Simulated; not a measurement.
Geometry optimisation, RKS PBE-D4/6-31G* in the program.

Input:

```yaml
crystal:
  periodic: [false, false, false]
  atoms:
    - { symbol: B, position_ang: [-0.013332, -0.124476, -0.00372] }
    - { symbol: H, position_ang: [-0.091214, -0.414584, 1.159916] }
    - { symbol: C, position_ang: [1.408472, -0.132032, -0.684782] }
    - { symbol: H, position_ang: [1.60091, -1.185221, -0.985067] }
    - { symbol: H, position_ang: [1.473533, 0.46419, -1.612179] }
    - { symbol: H, position_ang: [2.243283, 0.139185, -0.015817] }
    - { symbol: C, position_ang: [-1.355668, -0.030244, -0.826621] }
    - { symbol: H, position_ang: [-1.669202, -1.076178, -1.036221] }
    - { symbol: H, position_ang: [-2.198006, 0.410663, -0.264096] }
    - { symbol: H, position_ang: [-1.268552, 0.473555, -1.805327] }
    - { symbol: "N", position_ang: [0.041225, 2.370117, 1.139445] }
    - { symbol: H, position_ang: [0.928741, 2.381578, 0.623186] }
    - { symbol: H, position_ang: [-0.707316, 2.474139, 0.443287] }
    - { symbol: H, position_ang: [-0.054174, 1.411908, 1.543795] }
basis:
  gaussian: { orbitals: "6-31G*" }
hamiltonian:
  xc: pbe
  dispersion: d4
relax:
  f_tol: 0.03
  max_steps: 50
output:
  orbitals: {}
```

Launched with:

```bash
$ dft run input.yaml --threads 1 --pin off --max-ram 2048MiB --backend cpu --events-out ev --progress --plain --runs-dir out
```

Problem. Where does it end, and by what steps?

Solution. The forces met the threshold. After 6 steps the energy has fallen by 0.055 eV; H12 moved furthest, 0.25 Å.

```json
{"step": "0", "energy less start (eV)": "0.0000", "largest force component (eV/Å)": "0.675", "accepted": "yes"}
{"step": "1", "energy less start (eV)": "-0.0187", "largest force component (eV/Å)": "0.915", "accepted": "yes"}
{"step": "2", "energy less start (eV)": "-0.0177", "largest force component (eV/Å)": "1.003", "accepted": "no"}
{"step": "3", "energy less start (eV)": "-0.0422", "largest force component (eV/Å)": "0.377", "accepted": "yes"}
{"step": "4", "energy less start (eV)": "-0.0500", "largest force component (eV/Å)": "0.353", "accepted": "yes"}
{"step": "5", "energy less start (eV)": "-0.0496", "largest force component (eV/Å)": "0.158", "accepted": "no"}
{"step": "6", "energy less start (eV)": "-0.0551", "largest force component (eV/Å)": "0.022", "accepted": "yes"}
```

```xyz
14
Properties=species:S:1:pos:R:3
B -0.012 -0.093 0.047
H -0.085 -0.511 1.188
C 1.406 -0.102 -0.655
H 1.567 -1.143 -1.009
H 1.481 0.540 -1.552
H 2.254 0.112 0.018
C -1.352 0.019 -0.786
H -1.588 -1.011 -1.131
H -2.231 0.336 -0.197
H -1.282 0.638 -1.698
N 0.047 2.327 0.977
H 0.931 2.174 0.487
H -0.721 2.279 0.304
H -0.077 1.597 1.684
```

Whether the end is a true minimum wasn't checked by a vibrational analysis.

The run took 25 s on 1 thread of Arm Neoverse V1, with other jobs on the host, peak memory 0.12 GiB.
